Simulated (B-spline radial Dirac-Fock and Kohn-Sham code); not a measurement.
**Form factor and incoherent scattering function of Es²⁸⁺**

System: the Es²⁸⁺ ion, 1s2 2s2 2p6 3s2 3p6 3d10 4s2 4p6 4d10 4f14 5s2 5p6 5d3.

Method: configuration-average Dirac-Fock orbitals. Computed with a radial B-spline solver. f₀ is the Fourier transform of the spherical electron density, S the Waller-Hartree incoherent function, and s = sin θ/λ. The electron scattering factor follows from the Mott-Bethe formula f_e = 0.023934 Å⁻¹·(Z − f₀)/s².

| s (Å⁻¹) | f₀ | S | f_e (Å) |
| --- | --- | --- | --- |
| 0 | 71.000 | 0.000 | – |
| 0.05 | 70.845 | 0.130 | 269.548 |
| 0.1 | 70.382 | 0.514 | 68.493 |
| 0.15 | 69.625 | 1.133 | 31.247 |
| 0.2 | 68.592 | 1.958 | 18.194 |
| 0.25 | 67.309 | 2.953 | 12.136 |
| 0.3 | 65.805 | 4.080 | 8.828 |
| 0.35 | 64.115 | 5.302 | 6.816 |
| 0.4 | 62.274 | 6.584 | 5.494 |
| 0.45 | 60.319 | 7.898 | 4.572 |
| 0.5 | 58.286 | 9.224 | 3.898 |
| 0.6 | 54.117 | 11.855 | 2.984 |
| 0.7 | 49.995 | 14.416 | 2.394 |
| 0.8 | 46.082 | 16.888 | 1.979 |
| 0.9 | 42.473 | 19.256 | 1.670 |
| 1 | 39.204 | 21.497 | 1.431 |
| 1.1 | 36.270 | 23.592 | 1.241 |
| 1.2 | 33.640 | 25.527 | 1.086 |
| 1.4 | 29.142 | 28.956 | 0.853 |
| 1.6 | 25.439 | 31.944 | 0.688 |
| 1.8 | 22.374 | 34.661 | 0.566 |
| 2 | 19.873 | 37.194 | 0.473 |
| 2.5 | 15.679 | 42.903 | 0.319 |
| 3 | 13.332 | 47.708 | 0.228 |
| 3.5 | 11.624 | 51.482 | 0.171 |
| 4 | 10.053 | 54.346 | 0.133 |
| 5 | 7.390 | 58.365 | 0.088 |
| 6 | 5.770 | 61.150 | 0.062 |

f₀ starts at the number of electrons, 71, and has fallen to half at s ≈ 1.13 Å⁻¹. The sum of ⟨r²⟩ over the electrons is 8.452 bohr². For an ion f_e diverges as s goes to zero, because of the net charge.
